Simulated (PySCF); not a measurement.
Computed with ωB97X-D3(BJ)/def2-TZVP // PBE0-D3(BJ)/def2-TZVP in PySCF.

```python
import json, numpy as np
from pyscf import gto, dft
from fastk import lowrank_exchange
atoms = """
C      1.720809    -0.139626    -0.315322
Si     0.241145     0.590464     0.087068
C     -1.392880    -0.292913     0.167548
H      2.645297     0.425207    -0.346465
H      1.807460    -1.192815    -0.557390
H      0.174395     2.034917     0.410466
H     -1.262925    -1.346259    -0.085926
H     -1.823425    -0.226362     1.169708
H     -2.109878     0.147385    -0.529688
"""
def scf(charge, spin, dm0=None):
    mol = gto.M(atom=atoms, basis='def2-tzvp', ecp={}, charge=charge, spin=spin, verbose=4, max_memory=3780)
    mf = dft.KS(mol, xc='wb97x-d3bj').density_fit(auxbasis="def2-universal-jkfit")
    mf.grids.level = 3
    mf.conv_tol = 1e-8
    mf.max_cycle = 60
    mf.kernel(dm0)
    if not mf.converged:
        mf = mf.newton().run(mf.mo_coeff, mf.mo_occ).undo_soscf()
    return mf
mf = scf(0, 0)
lowrank_exchange(mf)  # same exchange matrices as the stock routine, built faster for response steps
e, occ = np.ravel(mf.mo_energy), np.ravel(mf.mo_occ)
ev = 27.211386245988
occupied, empty = np.sort(e[occ > 0]) * ev, np.sort(e[occ == 0]) * ev
print("highest occupied levels (eV):", np.round(occupied[-6:], 3))
print("lowest empty levels (eV):", np.round(empty[:6], 3))
res = dict(converged=bool(mf.converged), energy=mf.e_tot, dispersion=float(mf.get_dispersion()) if mf.do_disp() else 0.0, nlc=bool(mf.do_nlc()), nao=mf.mol.nao, cycles=mf.cycles,
           occupied=occupied[-8:].tolist(), empty=empty[:8].tolist(), dipole=mf.dip_moment().tolist(), s2=float(mf.spin_square()[0]),
           mulliken=mf.mulliken_pop(verbose=3)[1].tolist(), meta_lowdin=mf.mulliken_meta(verbose=3)[1].tolist())
mf.grids = dft.gen_grid.Grids(mf.mol).set(level=1).build()  # coarser grid for the response steps
for singlet, n in ((True, 6), (False, 3)):
    td = mf.TDA(); td.singlet = singlet; td.nstates = n; td.conv_tol = 1e-4; td.kernel(); td.analyze(verbose=3)
    res["singlets" if singlet else "triplets"] = dict(e=(td.e * ev).tolist(), converged=np.ravel(td.converged).tolist(), f=td.oscillator_strength().tolist() if singlet else None)
json.dump(res, open("result.json", "w"))
```

Output (fastk is a local helper that only speeds up exchange builds; the second block of atomic charges is the meta-Löwdin one):

```
nuclear repulsion = 100.114842845236
number of shells = 59
number of NR pGTOs = 203
number of NR cGTOs = 135
basis = def2-tzvp
ecp = {}

******** <class 'pyscf.df.df_jk.DFRKS'> ********
method = DFRKS
initial guess = minao
damping factor = 0
level_shift factor = 0
DIIS = <class 'pyscf.scf.diis.CDIIS'>
diis_start_cycle = 1
diis_space = 8
diis_damp = 0
SCF conv_tol = 1e-08
SCF conv_tol_grad = None
SCF max_cycles = 60
direct_scf = False
XC library pyscf.dft.libxc version 7.1.2
    S. Lehtola, C. Steigemann, M. J. T. Oliveira, and M. A. L. Marques,  SoftwareX 7, 1–5 (2018)
XC functionals = wb97x-d3bj
    N. Mardirossian and M. Head-Gordon,  Phys. Chem. Chem. Phys. 16, 9904–9924 (2014)
radial grids:
    Treutler-Ahlrichs [JCP 102, 346 (1995); DOI:10.1063/1.469408] (M4) radial grids

becke partition: Becke, JCP 88, 2547 (1988); DOI:10.1063/1.454033
grids dens level: 3
symmetrized grids: False
small_rho_cutoff = 0
Initial guess from minao.
tot grids = 106264
******** <class 'pyscf.df.df.DF'> ********
auxbasis = def2-universal-jkfit
Create RSH-DF object <pyscf.df.df.DF object at 0xd622b3fbfd0> for omega=0.3
******** <class 'pyscf.df.df.DF'> ********
auxbasis = auxmol.basis = def2-universal-jkfit
Calc dispersion correction with DFTD3.
Parameters: xc=wb97x, version=d3bj, atm=False
init E= -369.426476378871
  HOMO = -0.256870571340976  LUMO = -0.0325148784408249  gap/eV = 6.10503
cycle= 1 E= -369.340052769105  delta_E= 0.0864  |g|= 0.352  |ddm|= 2.07
  HOMO = -0.265258352887429  LUMO = 0.0579229118231659  gap/eV = 8.79421
cycle= 2 E= -369.35047846413  delta_E= -0.0104  |g|= 0.319  |ddm|= 0.454
  HOMO = -0.313664051331354  LUMO = 0.0461760457223903  gap/eV = 9.79175
cycle= 3 E= -369.376784383626  delta_E= -0.0263  |g|= 0.031  |ddm|= 0.219
  HOMO = -0.311806973587835  LUMO = 0.0499397648380082  gap/eV = 9.84363
cycle= 4 E= -369.377199678165  delta_E= -0.000415  |g|= 0.0156  |ddm|= 0.0415
  HOMO = -0.312294024513431  LUMO = 0.0504941462321113  gap/eV = 9.87197
cycle= 5 E= -369.377272544007  delta_E= -7.29e-05  |g|= 0.00295  |ddm|= 0.0133
  HOMO = -0.312187097138189  LUMO = 0.0503855684482808  gap/eV = 9.86610
cycle= 6 E= -369.377278550383  delta_E= -6.01e-06  |g|= 0.000928  |ddm|= 0.00502
  HOMO = -0.312265818505331  LUMO = 0.0503566725792304  gap/eV = 9.86746
cycle= 7 E= -369.377279212676  delta_E= -6.62e-07  |g|= 0.000356  |ddm|= 0.00178
  HOMO = -0.312290990895942  LUMO = 0.0503685385500461  gap/eV = 9.86847
cycle= 8 E= -369.377279309077  delta_E= -9.64e-08  |g|= 5.71e-05  |ddm|= 0.000797
  HOMO = -0.312299350034841  LUMO = 0.0503615690934076  gap/eV = 9.86851
cycle= 9 E= -369.377279313678  delta_E= -4.6e-09  |g|= 1.26e-05  |ddm|= 0.000208
  HOMO = -0.31229669264059  LUMO = 0.0503636773171898  gap/eV = 9.86849
Extra cycle  E= -369.377279313777  delta_E= -9.9e-11  |g|= 5.67e-06  |ddm|= 3.04e-05
converged SCF energy = -369.377279313777
highest occupied levels (eV): [-14.681 -14.483 -13.902 -12.159 -11.93   -8.498]
lowest empty levels (eV): [1.37  2.68  3.348 4.048 4.336 4.584]
Calc dispersion correction with DFTD3.
Parameters: xc=wb97x, version=d3bj, atm=False
Dipole moment(X, Y, Z, Debye): -1.80465,  0.03865,  0.30702
 ** Mulliken atomic charges  **
charge of    0C =     -0.49817
charge of    1Si =      0.30383
charge of    2C =     -0.48147
charge of    3H =      0.13667
charge of    4H =      0.13217
charge of    5H =     -0.01853
charge of    6H =      0.14561
charge of    7H =      0.13997
charge of    8H =      0.13992
 ** Mulliken atomic charges  **
charge of    0C =     -0.64321
charge of    1Si =      0.65663
charge of    2C =     -0.58919
charge of    3H =      0.13603
charge of    4H =      0.13083
charge of    5H =     -0.09701
charge of    6H =      0.13711
charge of    7H =      0.13444
charge of    8H =      0.13439
tot grids = 31608

******** <class 'pyscf.tdscf.rks.TDA'> for <class 'pyscf.df.df_jk.DFRKS'> ********
nstates = 6 singlet
deg_eia_thresh = 1.000e-03
wfnsym = None
conv_tol = 0.0001
eigh lindep = 1e-12
eigh level_shift = 0
eigh max_cycle = 100

Excitation energies (eV)
[5.73917005 6.47698528 6.69706066 7.17348433 7.36163204 7.64549021]

** Singlet excitation energies and oscillator strengths **
Excited State   1:      5.73917 eV    216.03 nm  f=0.3681
Excited State   2:      6.47699 eV    191.42 nm  f=0.0854
Excited State   3:      6.69706 eV    185.13 nm  f=0.0235
Excited State   4:      7.17348 eV    172.84 nm  f=0.0005
Excited State   5:      7.36163 eV    168.42 nm  f=0.0041
Excited State   6:      7.64549 eV    162.17 nm  f=0.0039

******** <class 'pyscf.tdscf.rks.TDA'> for <class 'pyscf.df.df_jk.DFRKS'> ********
nstates = 3 triplet
deg_eia_thresh = 1.000e-03
wfnsym = None
conv_tol = 0.0001
eigh lindep = 1e-12
eigh level_shift = 0
eigh max_cycle = 100

Excitation energies (eV)
[3.09608403 5.62045496 6.51348056]

** Triplet excitation energies and oscillator strengths **
Excited State   1:      3.09608 eV    400.45 nm  f=0.0000
Excited State   2:      5.62045 eV    220.59 nm  f=0.0000
Excited State   3:      6.51348 eV    190.35 nm  f=0.0000
```

Cost: about 80 core-seconds (a rough figure).
